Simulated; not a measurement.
Vertical singlet–triplet gap (eV) of eight silicon and germanium compounds: PBE beside CAM-B3LYP, computed with an electronic-structure code for isolated molecules in the bases named; differences from unrounded values. The eight are the first of their class met in an unordered collection, after screening for sound electronic states; none was chosen by its value. Functionals give these values as differences of separate SCF runs (ΔSCF), EOM-CCSD as a root; each molecule has one DFT geometry for both levels.

```
molecule                                                    basis  CAM-B3LYP   PBE  difference
------------------------------------------------------  ---------  ---------  ----  ----------
Cl2H5NSi2, SMILES [SiH2](N)[SiH](Cl)Cl                  def2-SVPD       5.14  4.37       -0.77
C3H6OSi, SMILES C#C[Si@@H](C)O                          def2-SVPD       5.07  5.02       -0.05
C3H10Si3, SMILES C[SiH2][SiH2]C#C[SiH3]                 def2-SVPD       4.73  4.49       -0.23
Si(CCH)2(Cl)(H) (C4H3ClSi), SMILES C#C[SiH](Cl)C#C      def2-SVPD       4.99  4.79       -0.21
Si(AsH2)(F)(OH)2 (AsFH4O2Si), SMILES O[Si](O)(F)[AsH2]  def2-SVPD       5.89  5.60       -0.29
C2H10OSi3, SMILES O=C[Si@H]([SiH3])C[SiH3]              def2-SVPD       2.56  2.46       -0.10
C3H12Si3, SMILES [SiH3][SiH2][SiH]1CCC1                 def2-SVPD       5.81  5.19       -0.62
C2H10N2Si2, SMILES CN[Si@@H]1NC[SiH2]1                  def2-SVPD       5.34  4.57       -0.77
```

PBE lies below CAM-B3LYP in 8 and above it in 0 of the eight; the mean signed difference is -0.38 and the largest -0.77 eV.
